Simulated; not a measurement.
Gas-phase electronic energies from the program, PBE0-D4/def2-TZVP geometries. CCSD(T)/CBS is the MP2 limit (def2-TZVPP, def2-QZVPP) plus CCSD(T) − MP2 in def2-TZVPP, frozen cores. This one scheme is used for every species. Functionals use def2-TZVPP. B3LYP here is the variant with VWN-RPA as its local correlation; programs differ in this. For Ge outer-core shells are correlated without core-valence functions, which leaves a few kJ/mol of doubt a bond. Scalar relativity is left out up to krypton. Each species was taken in one conformer, which may not be the lowest.

Reaction (ligand exchange at a B–S bond): `BSC=C` + `O[CH2][GeH3]` → `BO[CH2][GeH3]` + `C=CS`

`BSC=C`:

Cartesian coordinates in Å:
```
B 0.650 -2.005 -0.052
S 1.132 -0.320 -0.162
C -0.357 0.587 0.043
C -0.390 1.912 0.012
H -0.491 -2.302 0.127
H 1.524 -2.806 -0.166
H -1.247 -0.013 0.197
H 0.504 2.506 -0.142
H -1.326 2.441 0.143
```

`O[CH2][GeH3]`:

```xyz
9

O     1.591    0.335    0.415
C     0.281    0.730    0.054
Ge   -0.801   -0.896   -0.187
H     2.129    1.122    0.534
H     0.268    1.300   -0.884
H    -0.189    1.351    0.827
H    -0.205   -1.764   -1.306
H    -2.232   -0.480   -0.575
H    -0.843   -1.698    1.122
```

`BO[CH2][GeH3]`:

```xyz
11

B     1.235    1.709    0.117
O     1.141    0.372    0.111
C     0.183   -0.318   -0.677
Ge   -1.123   -1.235    0.485
H     0.504    2.369   -0.574
H     2.068    2.186    0.831
H    -0.335    0.374   -1.350
H     0.711   -1.057   -1.284
H    -0.393   -2.221    1.407
H    -2.129   -1.994   -0.397
H    -1.862   -0.185    1.330
```

`C=CS`:

```xyz
7

C     0.523    0.996    0.191
C    -0.266   -0.035   -0.083
S     0.255   -1.704    0.009
H     1.555    0.872    0.496
H     0.143    2.007    0.114
H    -1.295    0.116   -0.387
H    -0.916   -2.253   -0.340
```

```
             level  ΔE (kcal/mol)  difference from CCSD(T)/CBS
         r2SCAN-D4           -9.6                          0.3
           PBE0-D4           -8.8                          1.1
          B3LYP-D4          -11.2                         -1.3
           ωB97X-V          -10.6                         -0.7
           ωB97M-V          -10.7                         -0.8
            B2PLYP          -10.9                         -1.0
               PBE           -8.8                          1.1
            r2SCAN           -9.6                          0.3
              PBE0           -8.8                          1.1
             B3LYP          -11.3                         -1.4
     HF/def2-TZVPP          -12.5                         -2.6
SCS-MP2/def2-TZVPP          -10.8                         -0.9
   CCSD/def2-TZVPP          -10.9                         -1.0
    MP2/def2-QZVPP           -9.5                          0.4
      HF/CBS(def2)          -12.8                         -2.9
     MP2/CBS(def2)           -9.2                          0.7
       CCSD(T)/CBS           -9.9                            0
```

Largest T1 diagnostic among the species: 0.014.

In def2-TZVPP, CCSD(T) changes the Hartree–Fock value by +2.1 kcal/mol (the triples alone add +0.5 kcal/mol) and MP2 changes it by +2.8 kcal/mol.

CCSD(T)/CBS has its own doubt, a few kJ/mol and more with outer-core shells, so smaller differences from it don't rank the levels.

Wall-clock times of runs on species here (7 to 11 atoms): PBE0-D4/def2-TZVPP single point (4 runs), 0.75 to 3.4 s each on 2 to 4 threads; r2SCAN-D4/def2-TZVPP single point (4 runs), 1.1 to 4.6 s each on 2 to 4 threads; wB97X-V/def2-TZVPP single point (4 runs), 1.9 to 8.5 s each on 2 to 4 threads; PBE0-D4/def2-TZVP relaxation (4 runs), 4.5 to 21 s each on 2 to 4 threads; CCSD(T)/def2-TZVPP single point (4 runs), 6 s to 2.9 min each on 2 to 4 threads; CCSD(T)/def2-QZVPP single point, 5.6 min on 4 threads. They ran on various AMD EPYC, Arm Neoverse and Intel Xeon processors. The hosts were shared, and the program was a development build.
